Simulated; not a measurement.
Reactions of `N[SiH]([SeH])Br`.

Calculated with an electronic-structure code (gas phase, PBE0-D4/def2-TZVP geometries, no zero-point term in ΔE). CBS: MP2 limit from def2 TZ/QZ plus the TZ coupled-cluster correction, frozen cores. This one scheme is used for every species. DFT in def2-TZVPP. Elements past krypton have def2 core potentials. For Br, Ga, Se, Sn, Zr outer-core shells are correlated without core-valence functions, which leaves a few kJ/mol of doubt a bond. Scalar relativity is left out up to krypton. One conformer a species, not always the lowest.

```tsv
reaction	CCSD/CBS(def2) (kcal/mol)	PBE0-D4 (kcal/mol)	ωB97X-V (kcal/mol)	CCSD(T)/CBS(def2) (kcal/mol)
`N[SiH]([SeH])Br` + `CF` → `N[SiH](Br)CF` + H₂Se	19.9	19.9	18.3	20.1
`N[SiH]([SeH])Br` + `[CH3][Zr]([OH])([F])[F]` → `C[SiH](N)Br` + `[OH][Zr]([F])([F])[SeH]`	-19.8	-20.2	-20.5	-20.0
`N[SiH]([SeH])Br` + `C[O][AlH][CH2]F` → `C[O][AlH][SeH]` + `N[SiH](Br)CF`	-15.9	-15.4	-15.6	-15.8
`N[SiH]([SeH])Br` + `FCS` → `[SeH][SiH2]Br` + `NC(F)S`	26.9	24.8	25.0	26.7
`N[SiH]([SeH])Br` + `[CH3][Ga]([F])[SiH3]` → `N[SiH]([SiH3])Br` + `[CH3][Ga]([F])[SeH]`	-5.6	-5.9	-6.0	-5.5
`N[SiH]([SeH])Br` + SiH₄ → `N[SiH]([SiH3])Br` + H₂Se	16.7	14.8	15.6	16.7
`N[SiH]([SeH])Br` + `[NH2][Sn]([F])([F])[F]` → `[NH2][Sn]([F])([F])[SeH]` + `N[SiH](F)Br`	-29.4	-27.8	-27.9	-28.7
```

Largest T1 diagnostic: 0.017, for `[CH3][Zr]([OH])([F])[F]`.

Wall-clock times of runs on species here (3 to 11 atoms): PBE0-D4/def2-TZVPP single point (19 runs), 0.45 to 7 s each on 2 to 4 threads; CCSD(T)/def2-TZVPP single point (19 runs), 1 s to 4 min each on 2 to 4 threads, plus one NVIDIA H100 GPU for 4 of the runs. They ran on various AMD EPYC, Arm Neoverse and Intel Xeon processors (where recorded). Some hosts and some GPUs were shared with other jobs. The program was a development build.
